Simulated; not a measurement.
All-electron atom: Ac82+ in [He] 2s2 2p3.

Method: non-relativistic Kohn-Sham, PBE, spin-polarised, spherical densities, point nucleus; open shells are filled with parallel spins first (spin-orbit coupling, left out, can overturn this in heavy ions); relativity is left out, which matters for an element this heavy; computed with a radial shooting solver on a logarithmic mesh with Libxc functionals.

Energy parts (eV):
part                      energy
total                 -339821.79
kinetic                339815.58
electron-nucleus      -689933.67
Hartree                 13317.26
exchange-correlation    -3020.96

Orbitals (lengths in bohr, moments of r in powers of bohr; r(max) is where P^2 peaks):
[
 {"orbital": "1s up", "occ.": "1", "eigenvalue (eV)": "-103085.5", "r(max)": "0.01128"},
 {"orbital": "1s down", "occ.": "1", "eigenvalue (eV)": "-103022.9", "r(max)": "0.01127"},
 {"orbital": "2s up", "occ.": "1", "eigenvalue (eV)": "-24457.12", "r(max)": "0.06009"},
 {"orbital": "2s down", "occ.": "1", "eigenvalue (eV)": "-24355.26", "r(max)": "0.06017"},
 {"orbital": "2p up", "occ.": "3", "eigenvalue (eV)": "-24151.80", "r(max)": "0.04634"},
 {"orbital": "2p down", "occ.": "0", "eigenvalue (eV)": "-24024.64", "r(max)": "0.04642"}
]

The highest occupied level is 2p up at -24152 eV. The spin density at the nucleus is -43.2 e/bohr^3 (1s -207.5, 2s 164.3). The density falls to 0.001 e/bohr^3 at r = 0.27 bohr. Summed over all electrons, <r^2> = 0.02420 bohr^2, which gives a Langevin (diamagnetic) susceptibility term of -0.0192 x 10^-6 cm^3/mol. Virial ratio -V/T = 2.00002.

The run behind this needed 0.05 s of wall time on one thread (processor not recorded).
